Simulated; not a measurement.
One change: `N=C(O)BN` becomes `N=C(O)Cl`.

PBE0-D4/def2-TZVP geometries, multiplicity 1. Each molecule was computed in one conformer, which needn't be the lowest.

```json
{"property": "HOMO energy (B3LYP/def2-TZVPP) / eV", "`N=C(O)BN`": "-7.48"}
{"property": "LUMO energy (PBE0/def2-TZVPP) / eV", "`N=C(O)BN`": "-0.97"}
{"property": "HOMO energy (PBE/def2-TZVPP) / eV", "`N=C(O)BN`": "-6.16"}
{"property": "size of the dipole moment (ωB97M-V/def2-TZVPP) / D", "`N=C(O)BN`": "2.59"}
{"property": "HOMO–LUMO gap (PBE/def2-TZVPP) / eV", "`N=C(O)BN`": "4.23"}
{"property": "HOMO–LUMO gap (B3LYP/def2-TZVPP) / eV", "`N=C(O)BN`": "6.28"}
```

Task: What does the change do to each property? (An estimate is asked.)

Result: The calculation gave: 
| property | `N=C(O)Cl` | shift |
| --- | --- | --- |
| HOMO energy (B3LYP/def2-TZVPP) / eV | -8.23 | -0.75 |
| LUMO energy (PBE0/def2-TZVPP) / eV | 0.14 | 1.11 |
| HOMO energy (PBE/def2-TZVPP) / eV | -7.03 | -0.87 |
| size of the dipole moment (ωB97M-V/def2-TZVPP) / D | 0.39 | -2.20 |
| HOMO–LUMO gap (PBE/def2-TZVPP) / eV | 6.08 | 1.85 |
| HOMO–LUMO gap (B3LYP/def2-TZVPP) / eV | 8.10 | 1.82 |

With PBE0 the HOMO falls by 0.77 eV and the LUMO rises by 1.11 eV, so the gap widens by about 1.88 eV. PBE moves the HOMO by -0.87 eV and ωB97M-V by -0.63 eV. The zero-point energy changes by -106.2 kJ/mol with -12 modes. Dipoles are sizes alone; their direction can turn.

B3LYP here is the variant with VWN-RPA as its local correlation; programs differ in this.

Positive LUMOs are unbound, so they and the gaps depend on the basis.

Wall times of runs on species here (6 to 10 atoms): PBE0-D4/def2-TZVPP single point (2 runs), 2 to 3.5 s each; B97M-V/def2-TZVPP single point (2 runs), 6 to 13 s each; wB97M-V/def2-TZVPP single point (2 runs), 7.5 to 14 s each; PBE0-D4/def2-TZVP relaxation (2 runs), 20 to 32 s each; PBE0-D4/def2-TZVP vibrational analysis (2 runs), 58 s to 2.8 min each. They ran on 2 threads of Arm Neoverse V1. The hosts were shared, and the program was a development build.
